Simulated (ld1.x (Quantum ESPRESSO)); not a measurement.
**cerium (Ce): ultrasoft pseudisation with PBE, scalar-relativistic reference atom.**

The input file (ld1.x (Quantum ESPRESSO) 7.5):

```
&input
   title='Ce', zed=58., rel=1, dft='PBE', iswitch=3,
   config='[Xe] 4f1 5d2 6s1 6p0',
   nld=4, rlderiv=2.75, eminld=-5.0, emaxld=5.0, deld=0.02
 /
 &inputp
   pseudotype=3, tm=.true., lloc=-1, rcloc=2.30,
   nlcc=.true., rcore=0.80,
   file_pseudopw='Ce.UPF', file_wfcaegen='ae.wfc', file_wfcncgen='nc.wfc', file_beta='beta', file_chi='chi', file_wfcusgen='us.wfc'
 /
8
5S  1  0   2.00   0.00  2.20  2.40  0.0
6S  2  0   1.00   0.00  2.20  2.40  0.0
5P  2  1   6.00   0.00  2.30  2.50  0.0
6P  3  1   0.00   0.00  2.30  2.50  0.0
5D  3  2   2.00   0.00  1.95  2.55  0.0
5D  3  2   0.00   0.75  1.95  2.55  0.0
4F  4  3   1.00   0.00  1.00  1.15  0.0
4F  4  3   0.00   0.05  1.00  1.15  0.0
 &test
   configts(1)='4f1 5s2 5p6 5d2 6s1 6p0'
 /
```

Command:

```bash
ld1.x < Ce.in > Ce.out
```

Resulting log (shortened: banner, matrices, multipoles, cross overlaps and the repeated all-electron block are left out):

```
[... start of the log left out ...]
       Setting wfc to zero for this iteration
       (This warning will only be printed once per wavefunction)

       Zero norm: self consistency problem; state:  1 (l=  3, j=0.0)

       Warning: n=2, l=1 expected 0 nodes, found 2
       Setting wfc to zero for this iteration
       (This warning will only be printed once per wavefunction)

       Warning: n=1, l=0 expected 0 nodes, found 2
       Setting wfc to zero for this iteration
       (This warning will only be printed once per wavefunction)

       Zero norm: self consistency problem; state:  1 (l=  3, j=0.0)
       Zero norm: self consistency problem; state:  1 (l=  3, j=0.0)

       Warning: n=2, l=0 expected 1 nodes, found 0
       Setting wfc to zero for this iteration
       (This warning will only be printed once per wavefunction)

       Zero norm: self consistency problem; state:  5 (l=  0, j=0.0)
       Zero norm: self consistency problem; state:  1 (l=  3, j=0.0)
       Zero norm: self consistency problem; state:  2 (l=  0, j=0.0)
       Zero norm: self consistency problem; state:  3 (l=  1, j=0.0)

     [... 2 repeated lines left out ...]
       (This warning will only be printed once per wavefunction)

       Zero norm: self consistency problem; state:  4 (l=  2, j=0.0)

 %%%%%%%%%%%%%%%%%%%%%%%%%%%%%%%%%%%%%%%%%%%%%%%%%%%%%%%%%%%%%%%%%%%%%%%%%%%%%%
     Error in routine chargeps (1):
     negative rho
 %%%%%%%%%%%%%%%%%%%%%%%%%%%%%%%%%%%%%%%%%%%%%%%%%%%%%%%%%%%%%%%%%%%%%%%%%%%%%%

     stopping ...
```

The run stopped because the pseudo-density turned negative during the self-consistent test, most likely because a state had been found with a wrong node count and its wave set to zero before.

The run took about 0.73 s on one core of a shared server CPU.
